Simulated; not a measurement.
Species: the berkelium ion Bk18+. Configuration: [Xe] 4f14 5d10 6s1. All-electron calculation, Dirac Kohn-Sham, exchange-only PBE, spin-unpolarised, spherical densities, finite nucleus; Fermi nuclear charge, rms radius 5.82 fm (estimated from 0.836 A^(1/3) + 0.57 fm). Program: a radial shooting solver on a logarithmic mesh with Libxc functionals.

Normalised radial functions P(r) = r R(r) (large component), r in bohr:

r           5s1/2    5p1/2    5d3/2
0.000784   0.1576   0.0299   0.0001
0.001037   0.1864   0.0382   0.0001
0.001373   0.2178   0.0489   0.0002
0.001816   0.2506   0.0632   0.0004
0.002403   0.2822   0.0821   0.0007
0.003179   0.3084   0.1075   0.0014
0.004173   0.3224   0.1403   0.0026
0.005521   0.3158   0.1843   0.0049
0.007306   0.2763   0.2404   0.0093
0.009666   0.1916   0.3079   0.0179
0.01279    0.0542   0.3810   0.0339
0.01692   -0.1297   0.4443   0.0631
0.02239   -0.3262   0.4680   0.1137
0.02939   -0.4612   0.4114   0.1925
0.03889   -0.4435   0.2271   0.3089
0.05145   -0.1884  -0.0925   0.4484
0.06808    0.2582  -0.4575   0.5599
0.09007    0.6344  -0.6474   0.5438
0.1192     0.5517  -0.4103   0.2896
0.1577    -0.1184   0.2547  -0.2043
0.207     -0.8377   0.8508  -0.6853
0.2739    -0.7871   0.7299  -0.7631
0.3624     0.2655  -0.2563  -0.1745
0.4794     1.3716  -1.3019   0.7677
0.6344     1.5267  -1.5146   1.3629
0.8394     0.8848  -0.9464   1.2167
1.111      0.2781  -0.3317   0.6439
1.458      0.0462  -0.0636   0.2024
1.929      0.0031  -0.0051   0.0309
2.552      0.0001  -0.0001   0.0019
3.377      0.0000  0.0000   0.0000

5s1/2: eigenvalue -736.77 eV, 4 radial nodes at r = 0.0140, 0.0584, 0.152, 0.342 bohr, <r> = 0.593 bohr, 90 % of the charge inside 0.833 bohr. 5p1/2: eigenvalue -664.17 eV, 3 radial nodes at r = 0.0479, 0.143, 0.341 bohr, <r> = 0.609 bohr, 90 % of the charge inside 0.862 bohr. 5d3/2: eigenvalue -471.04 eV, 2 radial nodes at r = 0.142, 0.383 bohr, <r> = 0.727 bohr, 90 % of the charge inside 1.04 bohr.

The run behind this needed 0.17 s of wall time on one thread (processor not recorded).
